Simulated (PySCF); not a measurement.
BrClH3NSi, SMILES N[SiH](Cl)Br. Heavy atoms are numbered as in [SiH:1]([NH2:2])([Cl:3])[Br:4]. Hydrogens are named by the atom that carries them.

Coordinates come from a B3LYP-D3(BJ)/def2-SVP optimisation. This is a generated structure with no PubChem entry under its InChIKey; it may be hypothetical. The values are those of a single conformer.

These are ωB97X/def2-TZVP run with PySCF values and carry that method's errors.

ESP charges are fitted to the potential on shells at 1.4 to 2.0 van der Waals radii. Atomic charges (e), one atom of each kind:

| atom | ESP fit | meta-Löwdin |
|---|---|---|
| Si1 (SiH) | 0.31 | ? |
| N2 (NH2) | -0.88 | -0.73 |
| Cl3 | -0.15 | -0.32 |
| Br4 | -0.10 | ? |
| H on Si1 | 0.02 | -0.10 |
| H on N2 | 0.41 | ? |

### Question
Complete the blanks. (Estimate from the structure and the level; the computed values follow.)

### Answer

- Si1 (SiH), meta-Löwdin: 0.93
- Br4, meta-Löwdin: -0.27
- H on N2, meta-Löwdin: 0.25

### Question
Give the Mayer and Wiberg (Löwdin basis) orders of the bonds. (An estimate is asked for; the answer gives what the named calculation found.)

### Answer

| bond | Mayer | Wiberg |
|---|---|---|
| Si1–N2 | 1.21 | 1.59 |
| Si1–Cl3 | 1.16 | 1.78 |
| Si1–Br4 | 1.17 | 1.74 |
